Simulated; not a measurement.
`C[N](C)[Zn][Br]` + `O[SiH3]` → `C[N](C)[Zn][O][SiH3]` + HBr at 298.15 K and 1 bar (ligand exchange at a Zn–Br bond).

Program: an electronic-structure code. Geometries: PBE0-D4/def2-TZVP. ΔE: electronic, gas phase. CCSD(T)/CBS adds triple-zeta CCSD(T) − MP2 to the extrapolated MP2 energy (def2 sets, frozen cores). For Br outer-core shells are correlated without core-valence functions, which leaves a few kJ/mol of doubt a bond. Scalar relativity is left out up to krypton. One conformer a species, not always the lowest.

```tsv
species	CCSD(T)/CBS energy (Eh)	H − E (kJ/mol)	S (J/(mol·K))
`C[N](C)[Zn][Br]`	-4486.16677	238.5	379.2
`O[SiH3]`	-366.69042	113.5	257.8
`C[N](C)[Zn][O][SiH3]`	-2278.90366	319.4	450.3
HBr	-2573.91920	24.6	198.6
```

H − E and S are ideal-gas, rigid-rotor, harmonic terms from PBE0-D4/def2-TZVP, for one conformer and one mirror image of each species. 1 Eh = 2625.50 kJ/mol, R = 8.31446 J/(mol·K).

Problem. By hand: ΔE, ΔH, ΔS and ΔG.

Solution. ΔE = (-2278.90366) + (-2573.91920) − (-4486.16677) − (-366.69042) = 0.03433 Eh = 90.1 kJ/mol. Δ(H − E) = 319.4 + 24.6 − 238.5 − 113.5 = -8.0, so ΔH = 82.1 kJ/mol. ΔS = 450.3 + 198.6 − 379.2 − 257.8 = 11.9 J/(mol·K). ΔG = 82.1 − 298.15 × (11.9)/1000 = 78.6 kJ/mol.

Problem. By hand: the equilibrium constant, and the temperature at which ΔG would vanish if ΔH and ΔS stayed fixed.

Solution. log₁₀ K = −ΔG/(RT ln 10) = -13.8. ΔG = 0 at ΔH/ΔS = 6899 K, far beyond where these terms or the molecules hold.

The number of gas molecules stays the same, so ΔS is small and ΔH decides. A doubt of 5 kJ/mol in ΔE shifts log₁₀ K by 0.9 here. Other conformers and mirror images would add mixing entropy, several J/(mol·K) or more a flexible species. Modes under 60 cm⁻¹, often nearly free rotors, make the harmonic entropy too high. These are equilibria of isolated gas molecules and say nothing of rates. Largest T1 diagnostic: 0.015 (customary marks: 0.02 for closed shells, 0.045 for open ones).

Wall-clock times of runs on species here (2 to 15 atoms): PBE0-D4/def2-TZVP relaxation (4 runs), 2.5 s to 1.7 min each on 2 threads, plus one NVIDIA H100 GPU for 2 of the runs; PBE0-D4/def2-TZVP vibrational analysis (4 runs), 3.5 s to 6.3 min each on 2 threads, plus one NVIDIA H100 GPU for 2 of the runs. The processor was AMD EPYC 7R13 (where recorded). Some hosts and some GPUs were shared with other jobs. The program was a development build.
